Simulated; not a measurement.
The numbers below are computed, except where a source is named.
Po I, configuration [Hg] 6p4. Code: a radial shooting solver on a logarithmic mesh with Libxc functionals. Model: Dirac Kohn-Sham, XLYP, spin-unpolarised, spherical densities, finite nucleus; open shells fill j = l - 1/2 first; Fermi nuclear charge, rms radius 5.5628 fm.

X-ray form factor f0, the Fourier transform of the density (f0(0) = 84):

sin(theta)/lambda (1/angstrom)  f0 (electrons)
0.05                                    82.664
0.1                                     79.313
0.15                                    75.135
0.2                                     70.888
0.25                                    66.850
0.3                                     63.072
0.4                                     56.251
0.5                                     50.359
0.6                                     45.341
0.8                                     37.416
1                                       31.325
1.25                                    25.320
1.5                                     20.862
2                                       15.730

Timing: the calculation behind this took 0.18 s on one thread (processor not recorded).
